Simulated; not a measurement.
`COB(F)F` + HCl → `FB(F)Cl` + CH₃OH at 298.15 K and 1 bar (ligand exchange at a B–O bond).

Isolated molecules relaxed with PBE0-D4/def2-TZVP; ΔE leaves out vibrations. CCSD(T)/CBS is the MP2 limit (def2-TZVPP, def2-QZVPP) plus CCSD(T) − MP2 in def2-TZVPP, frozen cores. This one scheme is used for every species. One conformer a species, not always the lowest.

| species | CCSD(T)/CBS energy (Eh) | H − E (kJ/mol) | S (J/(mol·K)) |
| --- | --- | --- | --- |
| `COB(F)F` | -339.57759 | 155.9 | 316.6 |
| HCl | -460.38127 | 26.6 | 186.8 |
| `FB(F)Cl` | -684.31926 | 41.0 | 275.6 |
| CH₃OH | -115.61712 | 146.3 | 238.2 |

H − E and S are ideal-gas, rigid-rotor, harmonic terms from PBE0-D4/def2-TZVP, for one conformer and one mirror image of each species. 1 Eh = 2625.50 kJ/mol, R = 8.31446 J/(mol·K).

**Question.** By hand: ΔE, ΔH, ΔS and ΔG.

**Answer.** ΔE = (-684.31926) + (-115.61712) − (-339.57759) − (-460.38127) = 0.02248 Eh = 59.0 kJ/mol. Δ(H − E) = 41.0 + 146.3 − 155.9 − 26.6 = 4.8, so ΔH = 63.8 kJ/mol. ΔS = 275.6 + 238.2 − 316.6 − 186.8 = 10.4 J/(mol·K). ΔG = 63.8 − 298.15 × (10.4)/1000 = 60.7 kJ/mol.

**Question.** By hand: the equilibrium constant, and the temperature at which ΔG would vanish if ΔH and ΔS stayed fixed.

**Answer.** log₁₀ K = −ΔG/(RT ln 10) = -10.6. ΔG = 0 at ΔH/ΔS = 6135 K, far beyond where these terms or the molecules hold.

The number of gas molecules stays the same, so ΔS is small and ΔH decides. A doubt of 5 kJ/mol in ΔE shifts log₁₀ K by 0.9 here. Other conformers and mirror images would add mixing entropy, several J/(mol·K) or more a flexible species. Modes under 60 cm⁻¹, often nearly free rotors, make the harmonic entropy too high. These are equilibria of isolated gas molecules and say nothing of rates. Largest T1 diagnostic: 0.012 (customary marks: 0.02 for closed shells, 0.045 for open ones).

Wall-clock times of runs on species here (2 to 8 atoms): PBE0-D4/def2-TZVPP single point (4 runs), 0.2 to 2.8 s each; CCSD(T)/def2-TZVPP single point (4 runs), 0.25 s to 1.9 min each; PBE0-D4/def2-TZVP relaxation (4 runs), 0.65 to 45 s each; MP2/def2-QZVPP single point (2 runs), 4.9 to 25 s each; PBE0-D4/def2-TZVP vibrational analysis (4 runs), 1.5 s to 1.9 min each; CCSD(T)/def2-QZVPP single point (2 runs), 0.95 to 87 s each. They ran on 2 threads (processor not recorded). The program was a development build.
